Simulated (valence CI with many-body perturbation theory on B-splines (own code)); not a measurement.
Fm35+: one-electron terms

Level of theory: configuration interaction combined with many-body perturbation theory (CI+MBPT): five valence electrons over a frozen Dirac-Fock core [Kr] 4d10 4f14, a basis of 11 s, 11 p, 10 d, 8 f, 5 g, 2 h functions for each j, with the one-electron correlation potential Σ1, the two-electron term Σ2, the three-electron term Σ3, Breit, model QED; selected CI, second order for the rest, scaled by the run's own slope (own B-spline code, finite nucleus).

The last digits are not significant, and no measured levels were compared; by estimate large intervals hold to a few tenths of a per cent, small ones and those within an open d or f shell to about a per cent. Among the levels kept, up to 260 cm⁻¹ of a level comes from second order outside the variational space, and about a tenth of that is noise between levels of different J, which matters for small intervals. The list stops below the first excitations out of the core.

These are the spectroscopic orbitals of the CI (the correlating ones are not listed), shaped by the core and the other valence electrons. h is the expectation value of the core's Dirac-Fock operator, without the valence repulsion; Σ1 is computed up to l = 3 at one energy for each symmetry, that of its lowest orbital but kept below the first core excitation, so for empty shells it is not the orbital's own correlation shift; Breit and QED include the response of the core, and the two lowest orbitals of each symmetry also the frequency dependence of Breit exchange, which makes a step in that column.

```tsv
Orbital	h (hartree)	Σ1 (cm⁻¹)	Breit (cm⁻¹)	QED (cm⁻¹)	⟨r⟩ (bohr)
5s1/2	-58.699	-26146	13038	10228	0.5319
6s1/2	-35.931	-8906	5897	4669	0.8739
7s1/2	-24.341	-4261	3110	2512	1.301
8s1/2	-17.599	-2430	1876	1520	1.808
9s1/2	-13.32	-1531	1221	991	2.399
10s1/2	-10.434	-1032	839	682	3.073
5p1/2	-55.533	-26243	19804	1555	0.5404
6p1/2	-34.322	-8985	8974	709	0.8954
7p1/2	-23.422	-4393	4791	390	1.332
8p1/2	-17.024	-2534	2924	239	1.850
9p1/2	-12.938	-1609	1918	157	2.451
10p1/2	-10.166	-1090	1327	109	3.135
5p3/2	-50.733	-19640	9093	1836	0.5953
6p3/2	-32.002	-7346	4308	875	0.9636
7p3/2	-22.11	-3734	2781	492	1.413
8p3/2	-16.208	-2201	1723	305	1.945
9p3/2	-12.395	-1418	1143	203	2.561
10p3/2	-9.7874	-970	797	141	3.259
5d3/2	-45.848	-17379	7111	-373	0.6144
6d3/2	-29.468	-6915	3470	-177	1.005
7d3/2	-20.632	-3671	2003	-101	1.473
8d3/2	-15.27	-2218	1264	-63.1	2.025
9d3/2	-11.763	-1452	850	-42.1	2.659
5d5/2	-44.964	-16005	4629	9.5	0.6287
6d5/2	-29.022	-6485	2257	8.3	1.022
7d5/2	-20.372	-3462	1336	6.0	1.493
8d5/2	-15.105	-2099	842	4.2	2.048
9d5/2	-11.651	-1377	566	3.0	2.686
5f5/2	-39.007	-13632	2191	-364	0.6551
6f5/2	-25.977	-5979	1186	-190	1.074
7f5/2	-18.591	-3302	711	-113	1.572
8f5/2	-13.97	-2044	462	-73.0	2.153
5f7/2	-38.77	-13106	1010	-211	0.6605
6f7/2	-25.851	-5745	521	-111	1.080
7f7/2	-18.516	-3169	311	-65.6	1.579
8f7/2	-13.921	-1960	198	-42.2	2.161
5g7/2	-33.276		463	-75.0	0.6722
6g7/2	-23.122		264	-56.5	1.115
7g7/2	-16.927		153	-38.7	1.639
5g9/2	-33.247		-42.8	-37.7	0.6736
6g9/2	-23.097		-54.3	-32.2	1.117
7g9/2	-16.909		-42.7	-22.6	1.641
6h9/2	-22.135				1.063
6h11/2	-22.126				1.064
```

Among the shells of the start configuration 5s2 5p3, Σ1 is largest in size for 5p1/2, where it is 0.22 % of h.

Lowest root of each symmetry, sizes in configuration state functions:

| J | Parity | Roots | Reference | Variational | Second order | Change by selected CI (cm⁻¹) | Change by second order (cm⁻¹) |
| --- | --- | --- | --- | --- | --- | --- | --- |
| 1/2 | even | 3 | 82 | 31999 | 750087 | -10421 | -46 |
| 3/2 | even | 4 | 135 | 31999 | 1417913 | -9788 | -85 |
| 5/2 | even | 4 | 145 | 31997 | 1879452 | -9650 | -195 |
| 7/2 | even | 2 | 115 | 31998 | 1914868 | -9369 | -260 |
| 1/2 | odd | 2 | 90 | 31701 | 567123 | -9598 | -22 |
| 3/2 | odd | 4 | 154 | 31996 | 1117985 | -8840 | -50 |
| 5/2 | odd | 2 | 171 | 31997 | 1560003 | -8443 | -76 |

Cost: the calculation behind this took 2.9 min on one thread of Intel Xeon Platinum 8259CL (Skylake/Cascade Lake). The host was shared with other jobs, which can slow a run.
